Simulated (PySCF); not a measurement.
Work out the structure from these simulated measurements.

Formula: C4H13NO2Si2.

| Quantity | Value |
| --- | --- |
| NMR, other nuclei | isotropic shieldings of nuclei other than C and H, by class: 240 (1 N), 271 (1 O), 285 (1 O), 370 (1 Si), 386 (1 Si) ppm [GIAO PBE0/pcSseg-1] |
| Dipole | 1.43 D [PBE0/pcSseg-1] |
| 1H NMR | chemical shifts (computed TMS as zero) by class: 5.23 (1 H), 5.14 (1 H), 4.67 (1 H), 3.76 (1 H), 3.61 (1 H), 3.44 (1 H), 2.70 (1 H), 1.94 (1 H), 1.66 (1 H), 0.66 (1 H), 0.37 (3 H) ppm [GIAO PBE0/pcSseg-1] |
| Rotational structure | rotational constants A, B, C: 2.447, 0.578, 0.499 GHz [GFN2-xTB] |
| 13C NMR | chemical shifts (computed TMS as zero) by class: 51.0 (1 C), 49.7 (1 C), 21.5 (1 C), 0.3 (1 C) ppm [GIAO PBE0/pcSseg-1] |

The electronic properties come from PySCF, for the isolated species, density fitting. Levels stand in brackets. Geometry: GFN2-xTB, one conformer, isolated molecule. NMR values are class means; diastereotopic atoms form classes of their own.

Q: Give a SMILES that accounts for the data.

A: Numbering: `[CH3:1][SiH2:2][O:3][Si@@H:4]([OH:5])[C@H:6]1[CH2:7][CH2:8][NH:9]1`. Its formula, C4H13NO2Si2, gives 1 degree of unsaturation: 1 ring and 0 π bonds in the structure found. 4 carbons fall into 4 classes; from least to most shielded: ring sp3 carbon bound to nitrogen [C6] (51.0 ppm), ring sp3 carbon bound to nitrogen [C8] (49.7 ppm), four-membered-ring carbon [C7] (21.5 ppm), Si-methyl carbon [C1] (0.3 ppm). Hydrogen classes from least to most shielded: 1 H on an oxygen-bound silicon, Si2 (5.23 ppm), 1 H on an oxygen-bound silicon, Si2 (5.14 ppm), 1 H on an oxygen-bound silicon, Si4 (4.67 ppm), 1 H on an sp3 carbon bound to nitrogen, C8 (3.76 ppm), 1 H on an sp3 carbon bound to nitrogen, C8 (3.61 ppm), 1 H on an sp3 carbon bound to nitrogen, C6 (3.44 ppm), 1 H on a four-membered-ring carbon, C7 (2.70 ppm), 1 H on a four-membered-ring carbon, C7 (1.94 ppm), 1 H on a silanol oxygen, O5 (1.66 ppm), 1 H on a secondary amine nitrogen, N9 (0.66 ppm), 3 H on an Si-methyl carbon, C1 (0.37 ppm, a mean of values up to 0.7 ppm apart in this geometry). The other shieldings belong to: 240 ppm, secondary amine nitrogen [N9]; 271 ppm, siloxane oxygen [O3]; 285 ppm, silanol oxygen [O5]; 370 ppm, oxygen-bound silicon [Si2]; 386 ppm, oxygen-bound silicon [Si4]. The optimised geometry has point group C1 and is an asymmetric top. Structure: `C[SiH2]O[Si@@H](O)[C@H]1CCN1`. Computed isomers that give other values at the same levels: `C=C(C[Si@@H](O)N[SiH3])OC` (13C chemical shifts (computed TMS as zero) by class: 168.9 (1 C), 84.3 (1 C), 56.0 (1 C), 30.1 (1 C) ppm); `CC(=O)CC[Si@H](N)O[SiH3]` (13C chemical shifts (computed TMS as zero) by class: 213.8 (1 C), 41.6 (1 C), 28.1 (1 C), 18.2 (1 C) ppm); `C[C@H](C=O)O[SiH2]N(C)[SiH3]` (13C chemical shifts (computed TMS as zero) by class: 209.8 (1 C), 80.7 (1 C), 32.9 (1 C), 18.8 (1 C) ppm). The assignments are read from this structure; whether some other isomer fits the data as well wasn't checked. The mirror image fits equally.

Conformer computed: `[CH3:1][SiH2:2][O:3][Si@@H:4]([OH:5])[C@H:6]1[CH2:7][CH2:8][NH:9]1`: C1–Si2–O3–Si4 -34°, Si2–O3–Si4–O5 75°, O3–Si4–C6–C7 73°, H–O5–Si4–O3 60°.

Time and hardware: 4 timed runs behind this (PBE0/pcSseg-1 NMR shielding; inputs of 22 atoms) took 60 to 95 s of wall time each, on one thread of various AMD EPYC, Arm Neoverse and Intel Xeon processors. The hosts were shared, so the times are rough.
